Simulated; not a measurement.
Reactions of CH3Cl2ISi (`C[Si](Cl)(Cl)I`).

Computed with an electronic-structure code on PBE0-D4/def2-TZVP structures; ΔE is electronic, products minus reactants. CCSD(T)/CBS adds triple-zeta CCSD(T) − MP2 to the extrapolated MP2 energy (def2 sets, frozen cores). This one scheme is used for every species. Functionals use def2-TZVPP. Elements past krypton have def2 core potentials. For Ga, Ge, Hf, I, Sb outer-core shells are correlated without core-valence functions, which leaves a few kJ/mol of doubt a bond. Scalar relativity is left out up to krypton. Each species was taken in one conformer, which may not be the lowest.

| reaction | B2PLYP (kcal/mol) | PBE0-D4 (kcal/mol) | r2SCAN-D4 (kcal/mol) |
| --- | --- | --- | --- |
| `C[Si](Cl)(Cl)I` + `C#N` → `C[Si](Cl)(Cl)C#N` + HI | 10.5 | 12.5 | 11.4 |
| `C[Si](Cl)(Cl)I` + SiH₄ → `C[Si]([SiH3])(Cl)Cl` + HI | 20.4 | 18.7 | 19.6 |
| `C[Si](Cl)(Cl)I` + `[CH3][Ga]([Cl])[C]#N` → `C[Si](Cl)(Cl)C#N` + `[CH3][Ga]([Cl])[I]` | -11.2 | -10.4 | -11.2 |
| `C[Si](Cl)(Cl)I` + `O[Si]1(Cl)CO1` → `CO[Si]1(Cl)CO1` + `Cl[SiH](Cl)I` | 26.3 | 27.6 | 27.9 |
| `C[Si](Cl)(Cl)I` + `CCCCO` → `Cl[SiH](Cl)I` + `CCCCCO` | 14.7 | 15.0 | 15.6 |
| `C[Si](Cl)(Cl)I` + `NC1C=C1` → `C[Si](N)(Cl)Cl` + `IC1C=C1` | -4.6 | -1.7 | -4.0 |
| `C[Si](Cl)(Cl)I` + `[CH3][Hf]([OH])([OH])[OH]` → `C[Si](C)(Cl)Cl` + `[OH][Hf]([OH])([OH])[I]` | -31.9 | -30.7 | -31.5 |
| `C[Si](Cl)(Cl)I` + `[Cl][SbH2]` → `C[Si](Cl)(Cl)Cl` + `[SbH2][I]` | -11.5 | -11.0 | -11.4 |
| `C[Si](Cl)(Cl)I` + `CSCF` → `F[Si](Cl)(Cl)I` + `CCSC` | -37.6 | -35.4 | -36.4 |
| `C[Si](Cl)(Cl)I` + `[GeH3][c]1ccccc1` → `C[Si](Cl)(Cl)c1ccccc1` + `[GeH3][I]` | -6.0 | -6.1 | -6.2 |

Problem. Give the CCSD(T)/CBS values in the same order. (Estimate.)

Solution. Computed: 12.8, 21.1, -9.7, 27.8, 14.7, -3.2, -29.9, -11.0, -38.6, -4.5 kcal/mol.

Largest T1 diagnostic: 0.015, for `[CH3][Hf]([OH])([OH])[OH]`.

Wall-clock times of runs on species here (2 to 18 atoms): PBE0-D4/def2-TZVPP single point (28 runs), 0.3 to 11 s each on 2 to 6 threads, plus one NVIDIA H100 GPU for 3 of the runs; PBE0-D4/def2-TZVP vibrational analysis (25 runs), 3.6 s to 4.1 min each on 2 to 4 threads, plus one NVIDIA H100 GPU for 2 of the runs. They ran on various AMD EPYC, Arm Neoverse and Intel Xeon processors (where recorded). Some hosts and some GPUs were shared, and the program was a development build.
